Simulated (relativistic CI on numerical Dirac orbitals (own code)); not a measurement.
Th XVIII: q coefficients and field-shift factors

Calculated at this level of theory: Dirac-Coulomb-Breit CI, KLI orbitals optimised for each configuration, derivatives by finite differences, unscaled Slater integrals, QED left out (own radial code, finite nucleus).

Configurations in the expansion (outside the closed core [Kr] 4d10 4f14): 5s²5p⁶5d⁵, 5s²5p⁶5d⁴5f, 5s²5p⁶5d⁴6s, 5s²5p⁴5d⁷, 5s5p⁶5d⁶, 5s²5p⁶5d³6s², 5p⁶5d⁷, 5p⁶5d⁵6s². Levels of other configurations are missing.

With x = (α/α₀)² − 1 an excitation energy changes as ω = ω₀ + qx; K = 2q/ω₀ is the relative enhancement. Terms are leading LS components, so labels can repeat. The field-shift factor is F = δν/δ⟨r²⟩ for the transition from the lowest level.

Lowest level 5s²5p⁶5d⁵ ⁴P5/2.

```csv
Level,ω₀ (cm⁻¹),q (cm⁻¹),K,F (GHz/fm²)
5s²5p⁶5d⁵ ⁶S5/2,46151.0,54870,2.38,6.03
5s²5p⁶5d⁵ ⁴G7/2,68642.4,55340,1.61,6.35
5s²5p⁶5d⁵ ⁴D3/2,68842.8,56380,1.64,5.86
5s²5p⁶5d⁵ ⁴G11/2,74543.6,55970,1.5,6.86
5s²5p⁶5d⁵ ⁴G9/2,80276.9,58800,1.47,6.95
5s²5p⁶5d⁵ ⁴D5/2,82585.6,63420,1.54,7.36
5s²5p⁶5d⁵ ⁴P1/2,84525.5,66020,1.56,7.2
5s²5p⁶5d⁵ ²F7/2,93061.6,58020,1.25,6.14
5s²5p⁶5d⁵ ²D3/2,112190.3,70820,1.26,9.38
5s²5p⁶5d⁵ ²D5/2,112790.8,110200,1.95,11.9
5s²5p⁶5d⁵ ⁴D7/2,126078.2,118100,1.87,12.4
5s²5p⁶5d⁵ ²I11/2,131173.6,117200,1.79,13.2
5s²5p⁶5d⁵ ⁴G9/2,133098.4,116300,1.75,12.6
```

At this charge energies of transitions that change n are usually good to better than 1 %, and those within a shell (Δn = 0) to a few per cent. Terms inside the open d or f shell come out 10 to 20 % too wide with unscaled integrals.
